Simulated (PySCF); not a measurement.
An unknown gives this computed stick spectrum. Level of theory: TDDFT B3LYP/def2-SVPD, vertical, gas phase, core orbitals frozen in the response (PySCF). Geometries: GFN2-xTB, one conformer each.

```tsv
state	λ (nm)	f
S1	202.7	0.0020
S2	193.9	0.0045
S3	187.1	0.0003
S4	181.1	0.0032
S5	179.8	0.053
S6	177.6	0.0012
S7	176.0	0.028
S8	174.0	0.021
```

Question: Which candidate is it?
A. `C/C=C/C=C\CO`
B. `[SiH3]O[SiH]1CC=CC1`
C. `O=CC/C=C\[SiH2][SiH3]`

Answer: B. Its S1, at 6.12 eV, is the highest among the candidates; the nearest of the others has S1 at 5.28 eV. S1 is HOMO→LUMO (97%). Löwdin shares by element: HOMO carbon 83% (atoms not listed hold the other 17%); LUMO silicon 46%, hydrogen 22% or more (atoms not listed hold the other 33%). At the same level the other candidates give, for their lowest levels:
- `C/C=C/C=C\CO`: 235 nm (f 0.634); 212 nm (f 0.002); 209 nm (f 0.099); 203 nm (f 0.012); 201 nm (f 0.000); T1 3.08 eV; HOMO -6.23, LUMO -1.01 eV
- `O=CC/C=C\[SiH2][SiH3]`: 300 nm (f 0.018); 223 nm (f 0.209); 221 nm (f 0.022); 201 nm (f 0.012); 198 nm (f 0.030); T1 3.53 eV; HOMO -7.18, LUMO -1.61 eV
Triplets come from the Tamm–Dancoff approximation.

Cost: 3 timed runs behind this (TDDFT B3LYP/def2-SVPD; inputs of 17 atoms) took 29 to 62 s of wall time each, on one thread of Arm Neoverse V1 or Arm Neoverse V2. The hosts were shared with other jobs.
